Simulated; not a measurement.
Species: Cu3+. Configuration: [Ar] 3d8. Method: scalar-relativistic Kohn-Sham, BLYP, spin-polarised, spherical densities, finite nucleus; open shells are filled with parallel spins first; Fermi nuclear charge, rms radius 3.8823 fm; computed with a radial shooting solver on a logarithmic mesh with Libxc functionals.

Normalised radial functions P(r) = r R(r), r in bohr:

```
   r/bohr * 3d down (the largest magnitude, 1.05, reaches the edge; | marks zero)
 0.005097 *
 0.006479 *
 0.008237 *
  0.01047 *
  0.01321 *
  0.01679 *
  0.02134 *
  0.02713 *
  0.03449 *
  0.04384 |*
  0.05574 | *
  0.07085 |  *
  0.09007 |    *
   0.1145 |       *
   0.1456 |            *
   0.1851 |                   *
   0.2352 |                           *
   0.2991 |                                     *
   0.3802 |                                              *
   0.4833 |                                                    *
   0.6095 |                                                      *
   0.7748 |                                                   *
    0.985 |                                           *
    1.252 |                                *
    1.592 |                      *
    2.024 |            *
    2.572 |     *
     3.27 | *
```

3d down: eigenvalue -47.641 eV, 0 radial nodes, <r> = 0.866 bohr, 90 % of the charge inside 1.48 bohr.

Run time: the calculation behind this took 0.22 s of wall time on one thread (processor not recorded).
